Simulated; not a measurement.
As III, configuration [Ar] 3d9 4s2 4p1 4f1 (not the ground configuration). Calculated with a radial shooting solver on a logarithmic mesh with Libxc functionals: Dirac Kohn-Sham, PW91, spin-unpolarised, spherical densities, finite nucleus; open shells fill j = l - 1/2 first; Fermi nuclear charge, rms radius 4.0968 fm.

Normalised radial functions P(r) = r R(r) (large component), r in bohr:

| r | 3p1/2 | 3d3/2 | 4p1/2 |
|---|---|---|---|
| 0.002759 | 0.0049 | 0.0000 | 0.0016 |
| 0.003739 | 0.0080 | 0.0000 | 0.0026 |
| 0.005027 | 0.0131 | 0.0001 | 0.0043 |
| 0.006758 | 0.0217 | 0.0002 | 0.0070 |
| 0.009086 | 0.0358 | 0.0004 | 0.0116 |
| 0.01222 | 0.0588 | 0.0010 | 0.0191 |
| 0.01656 | 0.0971 | 0.0022 | 0.0315 |
| 0.02226 | 0.1552 | 0.0050 | 0.0504 |
| 0.02993 | 0.2413 | 0.0110 | 0.0782 |
| 0.04024 | 0.3601 | 0.0238 | 0.1166 |
| 0.0541 | 0.5067 | 0.0498 | 0.1637 |
| 0.07331 | 0.6588 | 0.1018 | 0.2120 |
| 0.09857 | 0.7477 | 0.1939 | 0.2384 |
| 0.1325 | 0.6837 | 0.3450 | 0.2129 |
| 0.1782 | 0.3751 | 0.5642 | 0.1055 |
| 0.2415 | -0.2055 | 0.8401 | -0.0888 |
| 0.3246 | -0.8665 | 1.0925 | -0.2939 |
| 0.4365 | -1.3250 | 1.2308 | -0.3897 |
| 0.5868 | -1.3485 | 1.1762 | -0.2661 |
| 0.789 | -0.9846 | 0.9389 | 0.0732 |
| 1.069 | -0.5009 | 0.6043 | 0.4973 |
| 1.438 | -0.1745 | 0.3087 | 0.7751 |
| 1.933 | -0.0373 | 0.1159 | 0.7741 |
| 2.599 | -0.0042 | 0.0285 | 0.5254 |
| 3.494 | -0.0002 | 0.0040 | 0.2341 |
| 4.735 | 0.0000 | 0.0002 | 0.0616 |
| 6.366 | 0.0000 | 0.0000 | 0.0089 |
| 8.559 | 0.0000 | 0.0000 | 0.0005 |
| 11.51 | 0.0000 | 0.0000 | 0.0000 |
| 15.47 | 0.0000 | 0.0000 | 0.0000 |

3p1/2: eigenvalue -178.49 eV, 1 radial node at r = 0.219 bohr, <r> = 0.602 bohr, 90 % of the charge inside 0.921 bohr. 3d3/2: eigenvalue -81.924 eV, 0 radial nodes, <r> = 0.645 bohr, 90 % of the charge inside 1.07 bohr. 4p1/2: eigenvalue -30.837 eV, 2 radial nodes at r = 0.213, 0.747 bohr, <r> = 1.91 bohr, 90 % of the charge inside 2.83 bohr.

Cost: the run behind this needed 0.08 s of wall time on one thread (processor not recorded).
